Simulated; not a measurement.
`CO[BH][ZnH]` + CH₃SH → `C[S][ZnH]` + `BOC`  (cleavage of the Zn–B bond)

Isolated molecules relaxed with PBE0-D4/def2-TZVP; ΔE leaves out vibrations. CCSD(T)/CBS adds triple-zeta CCSD(T) − MP2 to the extrapolated MP2 energy (def2 sets, frozen cores). This one scheme is used for every species. Functionals use def2-TZVPP. HSE06 is defined as in plane-wave codes. Scalar relativity is left out up to krypton. One conformer a species, not always the lowest.

CCSD(T)/CBS gives -117.4 kJ/mol.

Another level gave -112.5 kJ/mol. Which?
A. r2SCANh-D4/def2-TZVPP
B. HF/def2-TZVPP
C. revPBE-D4/def2-TZVPP
D. HSE06-D4/def2-TZVPP

D. HSE06-D4 -112.5, r2SCANh-D4 -117.6, revPBE-D4 -105.8, HF/def2-TZVPP -130.3 kJ/mol.

Largest T1 diagnostic among the species: 0.016.

Leaving LDA and LC-ωPBE aside and taking each functional with its dispersion term where it has one, the values, not all of them listed here, spread over 15.6 kJ/mol, from BHLYP-D4 to revPBE-D4. At CCSD(T), def2-SVP lies +11.9 kJ/mol from the extrapolated value and def2-TZVPP +6.0 kJ/mol. In def2-TZVPP, CCSD(T) changes the Hartree–Fock value by +18.9 kJ/mol (the triples alone add +1.2 kJ/mol) and MP2 by +11.5 kJ/mol.

Wall times of runs on species here (6 to 9 atoms): CCSD(T)/def2-SVP single point (2 runs), 0.2 to 0.65 s each; PBE0-D4/def2-TZVP vibrational analysis (4 runs), 7.5 to 85 s each. They ran on 4 threads of various Arm Neoverse and Intel Xeon processors. The hosts were shared with other jobs. The program was a development build.
